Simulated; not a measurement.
One geometry of Si(NCO)4 (SiC₄N₄O₄), several levels of theory.

```yaml
crystal:
  periodic: [false, false, false]
  atoms:
    - {symbol: Si, position_ang: [0.000234, -0.000020, -0.000038]}
    - {symbol: N, position_ang: [0.044043, 0.077263, 1.692847]}
    - {symbol: C, position_ang: [0.057252, 0.130560, 2.894402]}
    - {symbol: O, position_ang: [0.071749, 0.182441, 4.062021]}
    - {symbol: N, position_ang: [1.582811, 0.018729, -0.607369]}
    - {symbol: C, position_ang: [2.698932, 0.032214, -1.055528]}
    - {symbol: O, position_ang: [3.784199, 0.045354, -1.489411]}
    - {symbol: N, position_ang: [-0.853123, 1.334050, -0.604855]}
    - {symbol: C, position_ang: [-1.444485, 2.291303, -1.029952]}
    - {symbol: O, position_ang: [-2.020504, 3.220539, -1.443420]}
    - {symbol: N, position_ang: [-0.772795, -1.430098, -0.480731]}
    - {symbol: C, position_ang: [-1.311810, -2.454068, -0.808912]}
    - {symbol: O, position_ang: [-1.836502, -3.448266, -1.129064]}
basis:
  gaussian: {orbitals: STO-3G}
hamiltonian: {xc: hf}
scf: {omitted_lower_state_checks: [starts]}
output: {orbitals: {seedname: orbitals}}
```

The file start.molden holds the orbitals of an earlier run on this structure, at another level or in another basis.

```sh
$ dft run in.yaml --threads 2 --pin off --events-out ev --progress --plain --max-ram 31744MiB --backend cpu
```

It prints (some lines left out):

```
Functional definition: HF
945 factors; integrals over basis functions are off by at most 3.2e-5 eV
mean field evaluation 1: about -25721.1225 eV, gradient 5.9e1 eV
mean field evaluation 2: about -25721.3273 eV, gradient 6.0e1 eV
mean field evaluation 4: about -25730.3529 eV, gradient 9.1e0 eV
mean field evaluation 8: about -25730.5619 eV, gradient 3.0e-1 eV
mean field -25730.56212532 eV, -945.5807173042 hartree, gradient 1.8e-5 eV, S^2 0.000000; 0 other end points of the search recorded, 0 dependent functions left out
reference -25730.56212532 eV, -945.5807173042 hartree; 49, 49 occupied and 20, 20 virtual orbitals, 945 factors
Total energy: -25730.56212532 eV, -945.5807173042 hartree
Checks for a lower state left out: starts
```

Run time 0.71 s (2 threads of AMD EPYC 7R13 on a shared host).

The first input with `gaussian: {orbitals: def2-TZVP, fitting: {mean_field: def2-universal-jkfit}, initial_orbitals: start.molden}`, `hamiltonian: {xc: pbe0, dispersion: d4}` (abridged; 2.2 s, on the card):

```
Functional definition: PBE0
mean field -26162.60359850 eV, -961.4579485951 hartree, gradient 6.3e-6 eV, S^2 0.000000
Total energy: -26162.98495924 eV, -961.4719633439 hartree
Checks for a lower state left out: starts
```

The first input with `gaussian: {orbitals: def2-TZVP, initial_orbitals: start.molden}`, `correlation: {method: mp2}` and without the key `hamiltonian` (abridged; 2.1 s, on the card):

```
Functional definition: HF
mean field -26073.39403179 eV, -958.1795574870 hartree, gradient 8.4e-6 eV, S^2 0.000000
17 core orbitals not correlated: weight in the atoms' cores, before any rotation towards them, 1.000 or more for the frozen orbitals, at most 0.000 for the correlated occupied ones
second order -63.71915470 eV of doubles, -0.00000000 eV of singles
Total energy: -26137.11318648 eV, -960.5211932317 hartree
Checks for a lower state left out: starts
```

First input, but with `gaussian: {orbitals: def2-TZVP, fitting: {mean_field: def2-universal-jkfit}, initial_orbitals: start.molden}`, `hamiltonian: {xc: pbe, dispersion: d4}`, `output: {forces: true, orbitals: {seedname: orbitals}}` (abridged; 2.4 s, on the card):

```
Functional definition: PBE
mean field -26162.77216907 eV, -961.4641434495 hartree, gradient 9.3e-6 eV, S^2 0.000000
Total energy: -26163.21331481 eV, -961.4803552562 hartree
Atom 0 force    -0.000151     0.000071     0.000069 eV/Å
Atom 1 force    -0.001540    -0.018648    -0.440178 eV/Å
Atom 2 force    -0.008791    -0.019644    -0.431464 eV/Å
Atom 3 force     0.008735     0.027428     0.612655 eV/Å
Atom 4 force    -0.407711    -0.005606     0.167091 eV/Å
Atom 5 force    -0.402614    -0.004682     0.157253 eV/Å
Atom 6 force     0.569966     0.006791    -0.226685 eV/Å
Atom 7 force     0.214296    -0.352613     0.154712 eV/Å
Atom 8 force     0.215538    -0.341530     0.153604 eV/Å
Atom 9 force    -0.303138     0.487059    -0.217245 eV/Å
Atom 10 force     0.195560     0.376681     0.118209 eV/Å
Atom 11 force     0.195844     0.366060     0.120803 eV/Å
Atom 12 force    -0.275992    -0.521367    -0.168825 eV/Å
Dipole moment:     0.000098    -0.000023    -0.000036 e Å
Checks for a lower state left out: starts
```

First input, but with `gaussian: {orbitals: def2-TZVPP, initial_orbitals: start.molden}`, `correlation: {method: ccsd_t}` and without the key `hamiltonian` (abridged; 26 s, on the card):

```
Functional definition: HF
mean field -26073.39862647 eV, -958.1797263383 hartree, gradient 8.4e-6 eV, S^2 0.000000
17 core orbitals not correlated: weight in the atoms' cores, before any rotation towards them, 1.000 or more for the frozen orbitals, at most 0.000 for the correlated occupied ones
second order -63.75161125 eV of doubles, -0.00000000 eV of singles
cycle   1  -60.62322487 eV  change     3.1e0 eV  update   2.4e-1
cycle   2  -62.59617342 eV  change    -2.0e0 eV  update   8.3e-2
cycle   3  -63.01594630 eV  change   -4.2e-1 eV  update   3.3e-2
cycle   4  -62.96318155 eV  change    5.3e-2 eV  update   8.3e-3
cycle   5  -62.94990594 eV  change    1.3e-2 eV  update   3.1e-3
cycle   6  -62.95262992 eV  change   -2.7e-3 eV  update   1.0e-3
cycle   7  -62.95210587 eV  change    5.2e-4 eV  update   2.8e-4
cycle   8  -62.95180358 eV  change    3.0e-4 eV  update   8.7e-5
cycle   9  -62.95180297 eV  change    6.1e-7 eV  update   3.4e-5
perturbative correction -3.30276114 eV, -0.1213742331 hartree
Total energy: -26139.65319058 eV, -960.6145366604 hartree
Checks for a lower state left out: starts
```

Geometry: r2SCAN-D4/def2-SVP.

Correlated methods freeze 17 core orbitals. Single mean-field runs in def2-TZVP are fitted with def2-universal-jkfit.
